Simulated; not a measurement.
A set of 12 reactions (ligand exchange), with CCSD(T)/CBS values in kJ/mol:

```tsv
reaction	ΔE
`[NH2][Sn]([F])([F])[Cl]` + CH₃OH → `C[O][Sn]([NH2])([F])[F]` + HCl	57.4
`[SiH3][SiH2]N[SiH2][SiH3]` + `O=C(O)O` → `O=C(O)O[SiH2][SiH3]` + `N[SiH2][SiH3]`	-27.7
`C[SiH2][BH][GeH3]` + NH₃ → `N[BH][GeH3]` + `C[SiH3]`	-162.2
`O[BH][SnH2][OH]` + `BO` → `B[O][SnH2][BH]O` + H₂O	-22.2
`N[CH2][Zn][AsH2]` + `BS` → `B[S][Zn][CH2]N` + `[AsH3]`	-17.7
`[F][Ga]([F])[CH2][SeH]` + CH₃OH → `C[O][Ga]([F])[F]` + `C[SeH]`	-35.6
`[SiH3][SiH2]N[SiH2][SiH3]` + `OBF` → `FBO[SiH2][SiH3]` + `N[SiH2][SiH3]`	-27.3
`N[SiH2][SiH2]S` + `O[AsH2]` → `N[SiH2][AsH]O` + `[SiH3]S`	-27.5
`F[SiH](F)[SiH](F)F` + `O[SiH3]` → `F[SiH](F)O[SiH3]` + `F[SiH2]F`	-179.4
`CC[SiH]1CO1` + `N[SiH3]` → `[SiH3]N[SiH]1CO1` + `CC`	-84.5
`[F][Ti]([O][SiH3])([O][SiH3])[O][SiH3]` + HCl → `[SiH3][O][Ti]([Cl])([O][SiH3])[O][SiH3]` + H–F	5.8
`C=C[Si](N)(N)N` + HBr → `C=C[Si](N)(N)Br` + NH₃	-51.1
```

Computed with an electronic-structure code on PBE0-D4/def2-TZVP structures; ΔE is electronic, products minus reactants. CCSD(T)/CBS adds triple-zeta CCSD(T) − MP2 to the extrapolated MP2 energy (def2 sets, frozen cores). This one scheme is used for every species. Functionals use def2-TZVPP. B3LYP here is the variant with VWN-RPA as its local correlation; programs differ in this. Elements past krypton have def2 core potentials. For As, Br, Ga, Ge, Se, Sn, Ti outer-core shells are correlated without core-valence functions, which leaves a few kJ/mol of doubt a bond. Scalar relativity is left out up to krypton. Each species was taken in one conformer, which may not be the lowest.

Give the mean, mean absolute and largest difference (level minus CCSD(T)/CBS, kJ/mol) for: PBE-D4, PBE0-D4, ωB97X-V, B2PLYP, r2SCAN, PBE0, B3LYP, HF/def2-TZVPP, MP2/def2-TZVPP, SCS-MP2/def2-TZVPP, CCSD/def2-TZVPP, HF/CBS(def2), MP2/CBS(def2), CCSD/CBS(def2). (Estimate.)

The calculation gave: 
| level | mean | mean absolute | largest |
| --- | --- | --- | --- |
| PBE-D4 | 6.1 | 7.4 | 34.0 |
| PBE0-D4 | 4.9 | 5.5 | 20.3 |
| ωB97X-V | 2.3 | 4.9 | 17.5 |
| B2PLYP | -1.3 | 4.6 | -11.8 |
| r2SCAN | 0.8 | 4.5 | 13.1 |
| PBE0 | 4.7 | 5.3 | 20.3 |
| B3LYP | 0.8 | 6.8 | 16.6 |
| HF/def2-TZVPP | -3.1 | 12.5 | -24.1 |
| MP2/def2-TZVPP | -2.9 | 3.7 | -9.4 |
| SCS-MP2/def2-TZVPP | -2.8 | 4.9 | -13.1 |
| CCSD/def2-TZVPP | 0.2 | 3.9 | 11.5 |
| HF/CBS(def2) | -3.8 | 13.1 | -27.1 |
| MP2/CBS(def2) | -2.7 | 3.3 | -9.6 |
| CCSD/CBS(def2) | 0.4 | 2.0 | 5.4 |

The largest T1 diagnostic in the set is 0.021, for `[SiH3][O][Ti]([Cl])([O][SiH3])[O][SiH3]` (customary mark 0.02).

CCSD(T)/CBS is a level of theory with its own doubt, and the functionals carry their triple-zeta basis error, so these figures describe this set and don't rank the functionals.

Wall times of runs on species here (2 to 17 atoms): PBE-D4/def2-TZVPP single point (43 runs), 0.2 to 8 s each on 2 to 4 threads, plus one NVIDIA H100 GPU for 6 of the runs; wB97X-V/def2-TZVPP single point (43 runs), 0.4 to 15 s each on 2 to 4 threads, plus one NVIDIA H100 GPU for 6 of the runs; CCSD(T)/def2-TZVPP single point (41 runs), 0.25 s to 10 min each on 2 to 4 threads, plus one NVIDIA H100 GPU for 7 of the runs; PBE0-D4/def2-TZVP vibrational analysis (35 runs), 0.8 s to 5.2 min each on 2 to 4 threads, plus one NVIDIA H100 GPU for 3 of the runs. They ran on various AMD EPYC, Arm Neoverse and Intel Xeon processors (where recorded). Some hosts and some GPUs were shared with other jobs. The program was a development build.
